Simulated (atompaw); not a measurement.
## U: PAW (atompaw) pseudisation with PBE, scalar-relativistic reference atom.

```
Element                 : U
Generator               : atompaw 4.2.0.5
Type                    : PAW
Functional              : PBE
Relativity              : scalar-relativistic
Frozen core             : [Xe] 4f14 5d10
Valence charge          : 14
Reference configuration : 5f3 6s2 6p6 6d1 7s1 7p1
Partial waves           : 6s (bound): rc 1.70 bohr; 7s (bound): rc 3.00 bohr; 6p (bound): rc 2.40 bohr; 7p (bound): rc 3.00 bohr; 6d (bound): rc 3.00 bohr; 6d channel at 1.5 Ry: rc 3.00 bohr; 5f (bound): rc 3.00 bohr; 5f channel at 1.05 Ry: rc 3.00 bohr
Local potential         : vpsmatchnc scheme with l = 4 at 1 Ry, radius 2.60 bohr
Core correction         : smooth core density matched at 2.15 bohr
Augmentation charge     : besselshape compensation charge, radius 2.55 bohr; PAW radius 3.00 bohr; waves and projectors: custom polynom vanderbiltortho
```

All-electron outer shells of the reference configuration (PBE, scalar-relativistic, ld1.x):

| shell | level (eV) | outermost node (bohr) | outermost maximum (bohr) |
| --- | --- | --- | --- |
| 5p | -208.60 | 0.41 | 0.71 |
| 5d | -100.36 | 0.43 | 0.80 |
| 6s | -49.27 | 0.78 | 1.35 |
| 6p | -24.63 | 0.89 | 1.61 |
| 7s | -5.08 | 1.75 | 3.42 |
| 5f | -4.71 | 0.44 | 1.05 |
| 6d | -3.39 | 1.07 | 2.38 |
| 7p | -1.79 | 2.20 | 4.85 |

Task: Does the generator finish with these settings?

Result: Yes, a potential is produced.

Task: Estimate the cutoffs (Ry, on a coarse ladder) from which the occupation-weighted sum of valence levels, in a spherical-Bessel basis at the reference potential, stays within 10 and 1 mRy of its value at 400 Ry.

Result: 21 Ry and 40 Ry.

Task: Does the potential have ghost states?

Result: Ghost state, extra bound levels that the all-electron valence spectrum of the same l lacks: s at -28.4 eV. A true bound ghost makes a file unfit for plane-wave use. The logarithmic derivative shows an extra or strongly shifted pseudo pole above the reference energy (p near 0.95 Ry).

Task: Is the overlap operator S = 1 + Σ q|β⟩⟨β| positive definite (Bessel basis up to 400 Ry)?

Result: Yes: its lowest eigenvalue is 0.58 (s channel).

Task: Which valence shell sets the plane-wave cutoff?

Result: 6s: its level needs 25 Ry to come within 1 mRy, against 18 Ry for 5f.

Cost: the atompaw run behind this needed 19 s of wall time on one thread (processor not recorded).
